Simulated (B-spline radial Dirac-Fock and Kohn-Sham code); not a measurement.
# Po⁵⁺: eigenvalues, ΔSCF and the reference

System: the Po⁵⁺ ion, [Xe] 4f14 5d10 6s1.

The density-functional columns are spherical, spin-unpolarised Dirac-Kohn-Sham results without Breit or QED terms: −ε is minus the orbital energy of the initial state and ΔSCF the difference of two total energies. The reference in the last column comes from Dirac-Fock (average of configuration) total-energy differences with a finite nucleus, the Breit interaction including its frequency dependence, and self-energy and vacuum-polarisation corrections. All numbers are from a B-spline atomic structure program, in eV; a selection of levels is shown. The Kohn-Sham columns are given as differences from the reference. For the 1s level of heavy atoms much of the gap between ΔSCF and the reference is the Breit and QED part, -536.4 eV here; for other levels the error of the functional can be larger.

| level | LDA −ε − DF | LDA ΔSCF − DF | PBE −ε − DF | PBE ΔSCF − DF | Dirac-Fock |
| --- | --- | --- | --- | --- | --- |
| 1s | -141.6 | +527.2 | -70.2 | +601.1 | 93161.2 |
| 2s | -178.5 | -50.8 | -167.6 | -40.3 | 17000.2 |
| 2p1/2 | -118.7 | +46.7 | -113.5 | +51.7 | 16304.0 |
| 2p3/2 | -144.1 | -8.8 | -141.5 | -6.4 | 13875.9 |
| 3s | -103.2 | -63.3 | -100.4 | -60.7 | 4227.0 |
| 3p1/2 | -82.2 | -39.2 | -81.1 | -38.3 | 3915.3 |
| 3p3/2 | -82.3 | -44.1 | -81.9 | -43.9 | 3364.3 |
| 3d3/2 | -59.0 | -13.4 | -59.3 | -13.8 | 2861.0 |
| 3d5/2 | -61.0 | -17.2 | -61.4 | -17.6 | 2746.6 |
| 4s | -59.9 | -40.4 | -58.6 | -39.1 | 1060.5 |
| 4p1/2 | -50.8 | -31.4 | -50.2 | -30.8 | 924.1 |
| 4p3/2 | -50.1 | -31.8 | -49.4 | -31.2 | 786.4 |
| 4d3/2 | -36.7 | -18.5 | -36.7 | -18.6 | 564.9 |
| 4d5/2 | -36.6 | -18.8 | -36.6 | -18.8 | 539.2 |
| 4f5/2 | -17.0 | +0.7 | -17.6 | +0.1 | 248.7 |
| 4f7/2 | -17.3 | +0.3 | -17.8 | -0.3 | 242.9 |
| 5p1/2 | -16.7 | -5.9 | -17.2 | -6.4 | 198.0 |
| 5p3/2 | -17.1 | -6.9 | -17.3 | -7.1 | 170.8 |
| 5d3/2 | -7.7 | +1.4 | -7.9 | +1.2 | 97.08 |
| 5d5/2 | -7.7 | +1.2 | -8.0 | +0.9 | 93.55 |
| 6s | -3.0 | +3.0 | -3.5 | +2.5 | 69.05 |

For the outermost level NIST gives 69.1 ± 2 eV (theoretical); the differences from it are LDA −ε -3.03, LDA ΔSCF +2.97, PBE −ε -3.59, PBE ΔSCF +2.43, Dirac-Fock -0.05 eV.

Values without a named source are computed, but for edge energies of neutral atoms, which are taken from tables.
